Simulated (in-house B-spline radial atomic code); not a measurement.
## Ionising the mendelevium ion Md⁴⁺ with different functionals

Computed with a radial B-spline atomic code at the basis-set limit: four-component Dirac-Coulomb Hamiltonian, Fermi nucleus of rms radius 5.89206 fm, spin-restricted, spherical fractional occupations for the functionals, and exact exchange of hybrids averaged over the configuration. The ionisation energy is the difference of two self-consistent energies, [Rn] 5f11 → [Rn] 5f10, without Breit or QED terms; ε is the level of the shell that loses the electron (mean over j). The electron is taken from both j subshells in proportion to 2j + 1, so the result is a j average, not the step between ground levels.

```json
{"method": "B97-1", "rung": "global hybrid", "ΔSCF (eV)": "?", "-ε(5f) (eV)": "?"}
{"method": "wB97X", "rung": "range-separated hybrid", "ΔSCF (eV)": "60.77", "-ε(5f) (eV)": "57.27"}
{"method": "LC-wPBE", "rung": "range-separated hybrid", "ΔSCF (eV)": "?", "-ε(5f) (eV)": "?"}
{"method": "HSE06", "rung": "range-separated hybrid", "ΔSCF (eV)": "60.92", "-ε(5f) (eV)": "54.50"}
```

Question: What does LC-wPBE give?

Answer: ΔSCF 61.01 eV, and -ε(5f) = 57.46 eV.

Question: What does B97-1 give?

Answer: ΔSCF 60.95 eV, and -ε(5f) = 54.46 eV.

Question: Among the functionals, which spreads more, the ΔSCF values or the orbital energies?

Answer: The orbital energies: ΔSCF values span about 0.24 eV and the orbital energies 3.00 eV; here energy differences depend much less on the functional than eigenvalues do.

Question: How do they compare with the NIST value?

Answer: NIST lists 54 eV ± 1.9 (tabulated theory, ground level to ground level). Errors run from +6.67 to +6.91 eV. The correlated functionals all miss on the same side by more than they spread, so the cause is common to them (Breit-QED terms, spin polarisation, the choice among j levels, multiplet and fine-structure energies, or a listed next ion that isn't the cheapest removal here) and closeness doesn't rank the functionals.

Time and hardware: 4 timed runs behind this needed 5.2 to 28 s of wall time each, on one thread (processor not recorded).
